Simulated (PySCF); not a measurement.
**Ionisation energy of Rn⁷²⁺ by level of theory**

Rn⁷²⁺ [Ne] 3s2 3p2 (3P) → Rn⁷³⁺ [Ne] 3s2 3p1 (2P), as a difference of total energies. All numbers are calculated (PySCF 2.14, scalar relativity by spin-free X2C-1e, in an even-tempered Gaussian basis (17 s from 23 bohr⁻², ratio 2.5; 12 p from 30 bohr⁻², ratio 2.5; 4 d from 110 bohr⁻², ratio 2.7; 4 f from 170 bohr⁻², ratio 2.7)). Correlated levels: outer shells: 1s2 frozen; virtual orbitals above 40 to 60 times the deepest correlated orbital energy dropped. The calculations carry no spin-orbit coupling.

```tsv
method	ionisation energy (eV)
UHF	9109.4
LDA	9109.8
PBE	9111.6
PBE0	9111.4
r2SCAN	9112.4
PW91	9112.8
r2SCANh	9112.2
MP2 (outer shells)	9110.3
SCS-MP2 (outer shells)	9110.1
```

Spin-orbit coupling is strong in these open shells (close to jj coupling). The scalar numbers leave it out and a first-order estimate fails, so it can dominate the gap to the real levels.

Breit and QED terms and the two-electron picture change are absent.

For comparison: 9610 ± 70 eV (theoretical estimate listed by NIST; NIST Atomic Spectra Database, ionization energies).
